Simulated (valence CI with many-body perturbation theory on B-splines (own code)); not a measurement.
# Es⁵⁸⁺: E2, M1 decay

Calculated by valence CI with perturbative core correlation (CI+MBPT): five valence electrons over a frozen Dirac-Fock core [Kr], radial functions for each j: 7 s, 7 p, 8 d, 6 f, 4 g, 1 h, with the one-electron correlation potential Σ1, the two-electron term Σ2, the three-electron term Σ3, Breit, model QED; selected CI, second order for the rest (own B-spline code, finite nucleus).

The last digits are not significant, and no measured levels were compared; by estimate large intervals hold to a few tenths of a per cent, small ones and those within an open d or f shell to about a per cent. The list stops below the first excitations out of the core. Only levels of the ground parity were solved; by the run's estimate the other parity begins above the list, which can be wrong where configurations are misplaced.

Lines 51 to 81 of 81 in falling wavelength, among levels below 1676800 cm⁻¹, chosen from the decays that carry over 1 % of a level's rate. Wavelengths and rates use the calculated energies. Electric multipoles are in the length gauge, E1 and E2 with the static RPA response of the core. Weak lines are less certain than strong ones. Lines between different terms over intervals too small for the method are left out, as are lines whose strength nearly cancels. The highest levels of a list are the least certain.

Levels are named by their leading jj configuration (3d3/2^4 stands for four electrons in 3d with j = 3/2), which in mixed levels can hold well under half, so a name can repeat and another be missing. Letters in brackets count levels of one name in rising energy.

```
λ vac (nm)                        Upper                        Lower  Type   A (s⁻¹)  Branch %
     14.23  (4d3/2^2 4d5/2^3) J=7/2 [c]  (4d3/2^3 4d5/2^2) J=7/2 [b]    M1  1.53e+06      41.2
     14.03  (4d3/2^2 4d5/2^3) J=9/2 [b]     (4d3/2^3 4d5/2^2) J=11/2    M1  1.31e+06      18.6
     13.92  (4d3/2^2 4d5/2^3) J=3/2 [c]  (4d3/2^3 4d5/2^2) J=3/2 [b]    M1  1.02e+06      49.1
     13.92  (4d3/2^3 4d5/2^2) J=5/2 [b]        (4d3/2^4 4d5/2) J=5/2    M1  6.03e+04      73.4
     13.92  (4d3/2^3 4d5/2^2) J=5/2 [b]        (4d3/2^4 4d5/2) J=5/2    E2  1.48e+04      17.9
     13.87  (4d3/2^2 4d5/2^3) J=7/2 [c]  (4d3/2^3 4d5/2^2) J=5/2 [b]    M1  6.49e+05      17.5
     13.82  (4d3/2^2 4d5/2^3) J=9/2 [b]  (4d3/2^3 4d5/2^2) J=7/2 [a]    M1  1.03e+06      14.6
     13.67  (4d3/2^2 4d5/2^3) J=3/2 [b]  (4d3/2^3 4d5/2^2) J=3/2 [a]    M1  6.23e+05      20.8
     13.67  (4d3/2^2 4d5/2^3) J=5/2 [c]  (4d3/2^3 4d5/2^2) J=3/2 [a]    M1  1.14e+06      14.4
     13.64  (4d3/2^2 4d5/2^3) J=7/2 [b]  (4d3/2^3 4d5/2^2) J=7/2 [a]    M1  8.96e+04       3.9
     13.58  (4d3/2^3 4d5/2^2) J=7/2 [b]        (4d3/2^4 4d5/2) J=5/2    M1  1.21e+05      99.2
     13.52  (4d3/2^2 4d5/2^3) J=7/2 [c]      (4d3/2^3 4d5/2^2) J=9/2    M1  1.46e+06      39.3
     13.50  (4d3/2^2 4d5/2^3) J=5/2 [c]  (4d3/2^3 4d5/2^2) J=7/2 [a]    M1  2.29e+06      29.0
     13.50      (4d3/2^3 4d5/2^2) J=1/2        (4d3/2^4 4d5/2) J=5/2    E2  1.17e+04      70.2
     13.47  (4d3/2^2 4d5/2^3) J=5/2 [d]  (4d3/2^3 4d5/2^2) J=3/2 [b]    M1  1.58e+06      50.5
     13.46  (4d3/2^2 4d5/2^3) J=9/2 [c]  (4d3/2^3 4d5/2^2) J=7/2 [b]    M1  1.59e+06      79.7
     13.43  (4d3/2^2 4d5/2^3) J=3/2 [a]  (4d3/2^3 4d5/2^2) J=5/2 [a]    M1  2.84e+06      25.1
     13.12  (4d3/2^2 4d5/2^3) J=1/2 [b]  (4d3/2^3 4d5/2^2) J=3/2 [a]    M1  2.28e+06      42.6
     12.60  (4d3/2^2 4d5/2^3) J=3/2 [b]  (4d3/2^3 4d5/2^2) J=5/2 [a]    M1  9.47e+04       3.2
     12.44  (4d3/2^2 4d5/2^3) J=3/2 [c]      (4d3/2^3 4d5/2^2) J=1/2    M1  6.81e+05      32.7
     12.43  (4d3/2^2 4d5/2^3) J=9/2 [c]     (4d3/2^3 4d5/2^2) J=11/2    M1  2.92e+05      14.6
     12.27  (4d3/2^2 4d5/2^3) J=9/2 [c]  (4d3/2^3 4d5/2^2) J=7/2 [a]    M1  8.72e+04       4.4
     12.10  (4d3/2^2 4d5/2^3) J=3/2 [c]  (4d3/2^3 4d5/2^2) J=5/2 [b]    M1  3.14e+05      15.1
     12.10  (4d3/2^3 4d5/2^2) J=3/2 [b]        (4d3/2^4 4d5/2) J=5/2    M1  3.43e+05      94.2
     12.10  (4d3/2^3 4d5/2^2) J=3/2 [b]        (4d3/2^4 4d5/2) J=5/2    E2  1.02e+04       2.8
     12.08  (4d3/2^2 4d5/2^3) J=7/2 [c]  (4d3/2^3 4d5/2^2) J=5/2 [a]    M1  4.77e+04       1.3
     12.02  (4d3/2^2 4d5/2^3) J=5/2 [d]  (4d3/2^3 4d5/2^2) J=7/2 [b]    M1  2.77e+05       8.9
     11.76  (4d3/2^2 4d5/2^3) J=5/2 [d]  (4d3/2^3 4d5/2^2) J=5/2 [b]    M1  3.66e+04       1.2
     11.17  (4d3/2^2 4d5/2^3) J=5/2 [d]  (4d3/2^3 4d5/2^2) J=3/2 [a]    M1  3.91e+05      12.5
     11.06  (4d3/2^2 4d5/2^3) J=5/2 [d]  (4d3/2^3 4d5/2^2) J=7/2 [a]    M1  4.37e+05      14.0
     10.44  (4d3/2^2 4d5/2^3) J=5/2 [d]  (4d3/2^3 4d5/2^2) J=5/2 [a]    M1  3.42e+05      10.9
```

The run behind this took 3.5 min of wall time on one thread of Arm Neoverse V2. The host was shared with other jobs.
